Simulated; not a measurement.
Results of a calculation; reference values are marked as such.
Species: the mendelevium ion Md+. Configuration: [Rn] 5f13 7s1.

Code: a radial shooting solver on a logarithmic mesh with Libxc functionals. Model: scalar-relativistic Kohn-Sham, B86b exchange with PBE correlation, spin-polarised, spherical densities, point nucleus; open shells are filled with parallel spins first (spin-orbit coupling, left out, can overturn this in heavy ions).

Energy parts (hartree):
part                       energy
total                 -35655.8422
kinetic                44097.1861
electron-nucleus      -92251.8760
Hartree                13062.2654
exchange-correlation    -563.4177

Orbitals (lengths in bohr, moments of r in powers of bohr; r(max) is where P^2 peaks):
orbital	occ.	eigenvalue (hartree)	r(max)	<1/r>
1s up	1	-5391.502	0.006740	148.2
1s down	1	-5391.502	0.006740	148.2
2s up	1	-1046.221	0.04142	34.91
2s down	1	-1046.220	0.04142	34.91
2p up	3	-834.2930	0.03660	27.27
2p down	3	-834.2927	0.03660	27.27
3s up	1	-271.8514	0.1182	12.70
3s down	1	-271.8461	0.1182	12.70
3p up	3	-214.3393	0.1237	10.60
3p down	3	-214.3335	0.1237	10.60
3d up	5	-172.0801	0.1016	9.712
3d down	5	-172.0755	0.1016	9.712
4s up	1	-72.99082	0.2622	5.563
4s down	1	-72.98729	0.2622	5.563
4p up	3	-54.31464	0.2854	4.740
4p down	3	-54.31173	0.2855	4.740
4d up	5	-38.20906	0.2879	4.273
4d down	5	-38.20578	0.2879	4.273
4f up	7	-22.02778	0.2458	3.933
4f down	7	-22.02258	0.2458	3.933
5s up	1	-16.99307	0.5324	2.578
5s down	1	-16.97753	0.5323	2.579
5p up	3	-11.00087	0.5983	2.176
5p down	3	-10.98108	0.5982	2.177
5d up	5	-5.46510	0.6661	1.828
5d down	5	-5.44230	0.6659	1.829
6s up	1	-2.54404	1.116	1.085
6s down	1	-2.52343	1.116	1.084
6p up	3	-1.19183	1.373	0.8156
6p down	3	-1.17306	1.374	0.8164
5f up	7	-0.46312	0.8042	1.246
5f down	6	-0.43991	0.8039	1.246
7s up	1	-0.36985	2.970	0.3629
7s down	0	-0.33473	2.952	0.3668

The highest occupied level is 7s up at -10.064 eV. The density falls to 0.001 e/bohr^3 at r = 4.30 bohr. Summed over all electrons, <r^2> = 65.75 bohr^2, which gives a Langevin (diamagnetic) susceptibility term of -52.1 x 10^-6 cm^3/mol. Spin moment in Bohr magnetons: 2. For comparison, the ionisation energy in NIST's Atomic Spectra Database is 12.4 eV (semi-empirical). In exact Kohn-Sham theory the highest level is minus the ionisation energy, but local and semilocal functionals leave it too shallow, through self-interaction and a potential that decays too fast; potentials with the right tail come closer.

The run behind this took 0.54 s of wall time on one thread (processor not recorded).
